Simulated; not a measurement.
Reactions of C3H7AlS (`C=[C]([AlH2])SC`).

Program: an electronic-structure code. Geometries: PBE0-D4/def2-TZVP. ΔE: electronic, gas phase. CCSD(T)/CBS adds triple-zeta CCSD(T) − MP2 to the extrapolated MP2 energy (def2 sets, frozen cores). This one scheme is used for every species, atoms too. Double bonds are as drawn, so ΔE can hold a change between cis and trans. DFT in def2-TZVPP. Open shells (•) are unrestricted, without spin–orbit coupling. Spin–orbit coupling would lower the free atoms: a little for Al, C, S. Elements past krypton have def2 core potentials. For Br, Se, Sn outer-core shells are correlated without core-valence functions, so the limit isn't a true one: a few kJ/mol of doubt a bond, and 10 to 20 or more in all where bonds break to atoms. Scalar relativity is left out up to krypton. Each species was taken in one conformer, which may not be the lowest.

| reaction | B2PLYP (kJ/mol) | CCSD/CBS(def2) (kJ/mol) | CCSD(T)/CBS(def2) (kJ/mol) |
| --- | --- | --- | --- |
| `C=[C]([AlH2])SC` + NH₃ → `C=[C](N)[AlH2]` + CH₃SH | 16 | 22 | 26 |
| `C=[C]([AlH2])SC` + `C/C=C/S` → `C/C=C\[S][AlH2]` + `C=CSC` | -97 | -101 | -103 |
| `C=[C]([AlH2])SC` + H₂O → `C=[C](O)[AlH2]` + CH₃SH | 34 | 42 | 47 |
| `C=[C]([AlH2])SC` → Al• + 3 C• + 7 H• + S• | 4220 | 4203 | 4270 |
| `C=[C]([AlH2])SC` + `[SiH3][SeH]` → `[AlH2][Se][SiH3]` + `C=CSC` | -120 | -123 | -121 |
| `C=[C]([AlH2])SC` + `[OH][SnH3]` → `[OH][SnH2][AlH2]` + `C=CSC` | -28 | -31 | -28 |
| `C=[C]([AlH2])SC` + HBr → `[AlH2][Br]` + `C=CSC` | -159 | -160 | -155 |
| `C=[C]([AlH2])SC` → `[CH2]` (triplet) + `C=[C]([AlH2])S` | 417 | 415 | 428 |
| `C=[C]([AlH2])SC` + H₂S → `[AlH2][SH]` + `C=CSC` | -111 | -110 | -107 |
| `C=[C]([AlH2])SC` + `C[NH][ZnH]` → `C[N](C)[ZnH]` + `C=[C]([AlH2])S` | 20 | 22 | 22 |

Largest T1 diagnostic: 0.018, for Al•.

Wall-clock times of runs on species here (2 to 12 atoms): PBE0-D4/def2-TZVPP single point (21 runs), 0.2 to 4.4 s each; CCSD(T)/def2-TZVPP single point (19 runs), 0.3 s to 2.9 min each; PBE0-D4/def2-TZVP relaxation (21 runs), 0.6 to 77 s each; PBE0-D4/def2-TZVP vibrational analysis (20 runs), 0.8 s to 3.4 min each. They ran on 2 to 4 threads of various AMD EPYC, Arm Neoverse and Intel Xeon processors (where recorded). Some hosts were shared, and the program was a development build.
